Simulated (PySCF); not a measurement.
Po (polonium, neutral) across methods

[Xe] 4f14 5d10 6s1 6p4 7s1, high-spin 5P determinant (an excited configuration). Computed with PySCF 2.14 in aug-cc-pVTZ-DK3 (9s8p6d3f, 84 functions), with scalar relativity by spin-free X2C-1e.

```
method   E (hartree)  mean ε 6p α (eV)  mean ε 6p β (eV)  mean ε 7s α (eV)  Σ⟨r²⟩ (bohr²)   ⟨S²⟩
   UHF  -22188.67568           -13.907            -9.360            -3.266          99.79  6.016
   LDA     -22181.76            -9.656            -7.875            -2.135          97.12  6.002
 B3LYP     -22195.30           -10.400            -8.398            -2.270          97.84  6.004
r2SCAN     -22194.99           -10.134            -7.785            -2.034          98.30  6.009
  TPSS     -22194.16            -9.651            -7.666            -1.922          97.83  6.005
   PBE     -22195.13            -9.536            -7.651            -1.996          97.47  6.004
```

Task: Estimate the same row for PBE0.

Result: E (hartree) = -22194.79; mean ε 6p α (eV) = -10.803; mean ε 6p β (eV) = -8.386; mean ε 7s α (eV) = -2.411; Σ⟨r²⟩ (bohr²) = 97.72; ⟨S²⟩ = 6.005.

Spin-orbit coupling is strong in this species (close to jj coupling), so the high-spin LS determinant is a model state, not a physical level. The outer electron is Rydberg-like, and this basis confines it to a smaller radius and binds it less than a complete one would.
